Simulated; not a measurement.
All-electron atom: Am VIII in [Hg] 5f3 6p5. Calculated with a radial shooting solver on a logarithmic mesh with Libxc functionals: Dirac Kohn-Sham, exchange-only PBE, spin-unpolarised, spherical densities, finite nucleus; open shells fill j = l - 1/2 first; Fermi nuclear charge, rms radius 5.9048 fm.

Normalised radial functions P(r) = r R(r) (large component), r in bohr:

```
   r/bohr * 5d5/2 (the largest magnitude, 1.23, reaches the edge; | marks zero)
 0.001463                             *
 0.001952                             *
 0.002603                             *
 0.003472                             *
 0.004668                             *
 0.006225                             *
 0.008303                             *
  0.01107                             *
  0.01489                             |*
  0.01986                             |*
  0.02649                             |  *
  0.03533                             |   *
  0.04712                             |      *
  0.06335                             |         *
  0.08449                             |          *
   0.1127                             |        *
   0.1503                             *
   0.2021                  *          |
   0.2695             *               |
   0.3595                     *       |
   0.4794                             |          *
   0.6395                             |                         *
   0.8597                             |                          *
    1.147                             |                *
    1.529                             |      *
     2.04                             | *
    2.743                             *
    3.658                             *
    4.879                             *
```

5d5/2: eigenvalue -201.71 eV, 2 radial nodes at r = 0.152, 0.411 bohr, <r> = 0.823 bohr, 90 % of the charge inside 1.19 bohr.

Cost: the calculation behind this took 0.19 s (wall time) on one thread (processor not recorded).
